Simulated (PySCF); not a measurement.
An unknown shows these calculated signals:

1H NMR (600 MHz, computed): δ 5.97 (dq, J = 65.2, 5.6 Hz, 1H), 3.19 (br s, 2H), 1.35 (dd, J = 19.7, 5.6 Hz, 3H).

13C{1H} NMR (computed): δ 104.1 (CH, d, J = 271.6 Hz), 23.6 (CH3, d, J = 25.7 Hz).

Computational details: shieldings: GIAO PBE0/pcSseg-1, B3LYP/pcJ-1 coupling constants (spin–dipole term only in couplings to heteroatoms), structure optimised with PBE0-D3(BJ)/def2-SVP, in PySCF (gas phase, no relativistic terms, one conformer, equivalent nuclei averaged).

Referencing at the same level of theory: 1H and 13C vs TMS.

Task: Which of these does the molecule contain: a tert-butyl group, an OH group, an S-methyl group, an aldehyde?

Result: 
- A tert-butyl group: no.
- An OH group: yes (δH 3.19 (br s)).
- An S-methyl group: no.
- An aldehyde: no.

The data belong to SMILES OB(O[C@@H](C)F)O, C2H6BFO3; they needn't prove each group on their own.

Carbon signals by region: 1 in the sp2 and nitrile region (100–160 ppm), 1 below 50 ppm.

OH/NH shifts are gas-phase values; hydrogen bonding in solution moves them, usually downfield. Common functionals overestimate the size of one-bond C–F couplings by tens of Hz; these are unscaled. Multiplet labels drop couplings under 1 Hz and merge nearly equal ones. Unscaled 3J(H,H) at this level run about 10 % above measured values. Shifts are as computed. Against solution values, carbons near 30 ppm lie about +2 ppm off and those near 130 ppm about +5 ppm. Of 1211 compounds with measured shifts, 218 miss one by over three times the rms of a fit or turn the order of signals round; such compounds aren't used in these exercises.

Wall time of the runs with 13 atoms in the input: PBE0/pcSseg-1 NMR shielding, 26 s; B3LYP/pcJ-1 indirect spin-spin coupling, 48 s. They ran on one thread (processor not recorded). This isn't a like-for-like benchmark.
